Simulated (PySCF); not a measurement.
A side-by-side comparison of computed properties.

First species: Ethenylcyclopropane, C5H8.
Numbering: `[CH2:1]=[CH:2][CH:3]1[CH2:4][CH2:5]1` (hydrogens: H6, H7 on C1; H8 on C2; H9 on C3; H10, H11 on C4; H12, H13 on C5)

Cartesian coordinates in Å at the PBE0-D3(BJ)/def2-SVP level; atoms count from 1:
```
atom  x, y, z in Å
C1     1.847   -0.408    0.528
C2     1.193    0.363   -0.343
C3    -0.254    0.686   -0.319
C4    -1.234   -0.067    0.526
C5    -1.251   -0.251   -0.960
H6     1.346   -0.861    1.389
H7     2.915   -0.612    0.413
H8     1.752    0.805   -1.177
H9    -0.470    1.750   -0.470
H10   -2.045    0.499    0.992
H11   -0.863   -0.895    1.136
H12   -0.863   -1.193   -1.358
H13   -2.072    0.183   -1.537
```

Second species: Cu(AsH3)(vinyl), C₂H₆AsCu (singlet state).
SMILES: `C=[CH][Cu]<-[AsH3]`

Levels: B3LYP/def2-SVPD for dipole moment, HOMO energy, LUMO energy, HOMO–LUMO gap, static isotropic polarisability and electronic spatial extent ⟨r²⟩ about the centre of nuclear charge; TDDFT B3LYP/def2-SVPD for lowest singlet excitation; TDA B3LYP/def2-SVPD for lowest triplet excitation (Tamm–Dancoff); ΔSCF B3LYP/def2-SVPD for vertical ionisation energy; PBE0-D3(BJ)/def2-SVP for rotational constant A and rotational constant C. Geometries: PBE0-D3(BJ)/def2-SVP. Each structure is a single optimised conformer of the isolated species, non-relativistic unless stated. Electronic properties by PySCF.

The conformers computed, where there is a choice (atom-mapped SMILES and torsion angles):
- `[CH2:1]=[CH:2][CH:3]1[CH2:4][CH2:5]1`: C1–C2–C3–C4 -14°

```csv
property,column X,column Y
dipole moment,5.65 D,0.45 D
HOMO energy,-5.78 eV,-6.92 eV
LUMO energy,-1.09 eV,-0.01 eV
HOMO–LUMO gap,4.69 eV,6.91 eV
lowest singlet excitation,3.82 eV,6.62 eV
lowest triplet excitation (Tamm–Dancoff),3.49 eV,4.32 eV
static isotropic polarisability,89.7 au,60.0 au
vertical ionisation energy,7.91 eV,9.20 eV
electronic spatial extent ⟨r²⟩ about the centre of nuclear charge,1120 bohr²,442 bohr²
rotational constant A,26.684 GHz,11.584 GHz
rotational constant C,0.962 GHz,3.325 GHz
```

Problem. Which column belongs to which species?

Solution. Column X is the second species and column Y the first. The first has 13 atoms and 38 electrons, the second 10 and 80.

Problem. How does each property change from the first species to the second?

Solution. dipole moment +5.20 D; HOMO energy +1.14 eV; LUMO energy -1.08 eV; HOMO–LUMO gap -2.22 eV; lowest singlet excitation -2.80 eV; lowest triplet excitation (Tamm–Dancoff) -0.83 eV; static isotropic polarisability +29.7 au; vertical ionisation energy -1.29 eV; electronic spatial extent ⟨r²⟩ about the centre of nuclear charge +678 bohr²; rotational constant A +15.100 GHz; rotational constant C -2.363 GHz.

On the first: The principal polarisabilities are 49.8, 57.5 and 72.7 au; their mean is the isotropic value. The ΔSCF ionisation energy exceeds −ε(HOMO) by 2.28 eV with B3LYP.

On the second: The ΔSCF ionisation energy exceeds −ε(HOMO) by 2.13 eV with B3LYP. The 15 singlets span 3.82 to 5.47 eV, and their oscillator strengths add up to 0.28. Relativistic effects, spin–orbit coupling among them, are left out although an element past zinc is present.

Wall-clock times with 10 to 13 atoms in the input: TDDFT B3LYP/def2-SVPD (2 runs), 44 to 55 s each; PBE0-D3(BJ)/def2-SVP geometry optimisation (2 runs), 54 to 67 s each. They ran on one thread of Arm Neoverse V2 (where recorded). This isn't a like-for-like benchmark. Some hosts were shared, so the times are rough.
